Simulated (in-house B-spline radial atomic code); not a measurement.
The numbers below are computed, except where a source is named.
Extrapolating the RPA correlation energy in partial waves: Fl³⁺

All-electron RPA on Hartree-Fock orbitals from an all-electron radial atomic-structure program (B-spline basis), scalar-relativistic (spin-free one-electron X2C), finite nucleus, configuration [Rn] 5f14 6d10 7s1, highest spin. The configuration is carried over from the isoelectronic series. Without the two-electron picture change, the correlation of inner shells comes somewhat too large for so heavy an element. RPA overbinds a lone outer s electron by self-correlation, and G0W0 tends to as well. With empty states up to angular momentum L the sums are:

| L | E_c(L) (hartree) |
| --- | --- |
| 5 | -8.614955 |
| 6 | -9.320803 |
| 7 | -9.710590 |
| 8 | -9.938115 |
| 9 | -10.074323 |

For large l each further wave adds A/(l + 1/2)⁴, because the basis must build the cusp where two electrons meet.

Estimate the limit from L = 8 and L = 9.

Wave 9 adds -0.136208, against a sum of (l + 1/2)⁻⁴ of 1.22774e-04, so A = -1109.4. The sum over l > 9 is ζ(4, 10.5) = 3.3168e-04, close to 1/(3 × 10³) = 3.3333e-04. The tail is -0.367974 and the limit -10.44230 hartree.

How good is the estimate?

A run to L = 11 sums to -10.21357 and extrapolates to -10.39634 hartree, 20.22 millihartree from the run before, so it has not settled and is itself too deep. The estimate differs from that by -45.96 millihartree, while the bare sum at L = 9 misses 322.0 millihartree (3.1 %).

Time and hardware: 7 timed runs behind this took 16 to 30 s of wall time each (median 22 s), on one thread (processor not recorded).
